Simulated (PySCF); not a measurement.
Zn(SH) (HSZn), SMILES [Zn+][SH], charge +1. Heavy atoms are numbered as in [Zn+:1][SH:2]. Hydrogens are named by the atom that carries them.

Coordinates come from a PBE0-D3(BJ)/def2-TZVP optimisation. The spin state was assumed, not searched. The isomer is the one that the SMILES or the coordinates give; other isomers of the formula were not compared.

The numbers are results of CAM-B3LYP/def2-TZVPD in PySCF, not measurements.

Mulliken values depend strongly on the basis, most of all with diffuse functions as here. ESP charges are fitted to the potential on shells at 1.4 to 2.0 van der Waals radii. Atomic charges (e), one atom of each kind:

| atom | ESP fit | Mulliken | IAO | meta-Löwdin |
|---|---|---|---|---|
| Zn1 | 1.03 | 0.72 | 1.24 | 1.18 |
| S2 (SH) | -0.18 | 0.03 | -0.38 | -0.32 |
| H on S2 | 0.15 | 0.25 | 0.14 | 0.14 |
